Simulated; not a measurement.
Results of a calculation; reference values are marked as such.
Excited configurations of Bh: one electron is placed in a higher orbital outside [Rn] 5f14 6d4 7s2. The ground configuration is [Rn] 5f14 6d5 7s2. Code: a radial shooting solver on a logarithmic mesh with Libxc functionals. Model: Dirac Kohn-Sham, PBE, spin-unpolarised, spherical densities, finite nucleus; open shells are shared between the two j in proportion to 2j + 1; Fermi nuclear charge, rms radius 5.97 fm (estimated from 0.836 A^(1/3) + 0.57 fm). Excitation = E - E(ground); binding = E(ion) - E, where the ion is the core of charge +1; n* = 1/sqrt(2 binding) in atomic units, and the quantum defect is n - n*. Eigenvalue and <r> are those of j = l + 1/2.

\begin{tabular}{lrrrr}
outer orbital & excitation (eV) & binding (eV) & n* & <r> (bohr) \\ \hline
6f & 7.726 & 0.917 & 3.851 & 17.09 \\
7p & 3.803 & 4.841 & 1.677 & 4.855 \\
7d & 7.069 & 1.574 & 2.940 & 10.66 \\
7f & 8.005 & 0.639 & 4.616 & 28.78 \\
\end{tabular}

The Delta-SCF ionisation energy is 8.643 eV (NIST Atomic Spectra Database: 7.7 eV, semi-empirical). Self-interaction in the functional shifts the binding energies and quantum defects, so they are the method's values and not measured ones. Spin polarisation and multiplet splitting are left out, so open shells lie too high by an amount that depends on their filling. Sharing an open shell by 2j + 1 raises it above the true ground level by a part of the spin-orbit splitting, which enters the differences from NIST.

Beside tabulated values, note that spin-unpolarised runs miss the spin-polarisation part of the exchange energy of open shells.

Run times: 6 timed runs behind this took 0.28 to 0.41 s of wall time each (median 0.32 s), on one thread (processor not recorded).
